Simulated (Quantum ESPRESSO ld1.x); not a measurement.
The numbers below are computed, except where a source is named.
All-electron atom: the nobelium ion No+ in [Rn] 5f14 7s0.5 6d0.5 (fractional occupations, a model configuration). Level of theory: Dirac Kohn-Sham, BLYP, spin-unpolarised, spherical densities, point nucleus; open shells fill j = l - 1/2 first (ld1.x of Quantum ESPRESSO 7.5).

Spin-orbit splittings of the eigenvalues, e(l+1/2) - e(l-1/2), with zeta = 2 splitting/(2l+1) and mean radii in bohr:

| shell | occ. | splitting (eV) | zeta (eV) | <r> j=l-1/2 | <r> j=l+1/2 |
|---|---|---|---|---|---|
| 2p | 6 | 6501 | 4334 | 0.03802 | 0.04974 |
| 3p | 6 | 1538 | 1026 | 0.1168 | 0.1377 |
| 3d | 10 | 290.0 | 116.0 | 0.1180 | 0.1240 |
| 4p | 6 | 421.4 | 280.9 | 0.2665 | 0.3061 |
| 4d | 10 | 73.68 | 29.47 | 0.2992 | 0.3103 |
| 4f | 14 | 20.71 | 5.917 | 0.2921 | 0.2974 |
| 5p | 6 | 111.1 | 74.06 | 0.5609 | 0.6438 |
| 5d | 10 | 16.24 | 6.498 | 0.7007 | 0.7288 |
| 5f | 14 | 2.331 | 0.6661 | 1.039 | 1.086 |
| 6p | 6 | 16.49 | 10.99 | 1.349 | 1.655 |
| 6d | 0.5 | 0.5735 | 0.2294 | 2.995 | 3.250 |
| 6f | 0 | 0.001829 | 0.0005226 | 12.01 | 12.04 |
| 7p | 0 | 1.185 | 0.7897 | 4.337 | 5.152 |

Time and hardware: the run behind this took 1.1 s of wall time on one thread (processor not recorded).
